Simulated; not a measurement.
Gas-phase electronic energies from the program, PBE0-D4/def2-TZVP geometries. CCSD(T)/CBS adds triple-zeta CCSD(T) − MP2 to the extrapolated MP2 energy (def2 sets, frozen cores). This one scheme is used for every species. DFT in def2-TZVPP. Each species was taken in one conformer, which may not be the lowest.

`C[SiH2]C=N` + `[OH][AlH2]` → `N=C[O][AlH2]` + `C[SiH3]`  (substitution at a C–Si bond)

Is it downhill or uphill in electronic energy at CCSD(T)/CBS, and by how much? (An estimate is asked.)

Computed: Uphill: ΔE = +13.0 kJ/mol.

What do these levels give: B97M-V, RPA@PBE/def2-TZVPP, MP2/def2-SVP, HF/def2-TZVPP, HF/CBS(def2), MP2/CBS(def2)? (Estimate.)

The calculation gave: B97M-V -0.4, RPA@PBE/def2-TZVPP 6.6, MP2/def2-SVP -12.8, HF/def2-TZVPP -7.9, HF/CBS(def2) -7.9, MP2/CBS(def2) 14.9 kJ/mol.

Largest T1 diagnostic among the species: 0.015.

In def2-TZVPP, CCSD(T) changes the Hartree–Fock value by +16.4 kJ/mol (the triples alone add +0.7 kJ/mol) and MP2 changes it by +18.2 kJ/mol. At CCSD(T), def2-SVP lies −27.6 kJ/mol from the extrapolated value and def2-TZVPP −4.6 kJ/mol.

Wall times of runs on species here (5 to 11 atoms): CCSD(T)/def2-SVP single point (4 runs), 0.35 to 4.7 s each; PBE0-D4/def2-TZVP vibrational analysis (4 runs), 18 s to 3 min each. They ran on 2 to 4 threads of Arm Neoverse V1 or Arm Neoverse V2 (where recorded). Some hosts were shared with other jobs. The program was a development build.
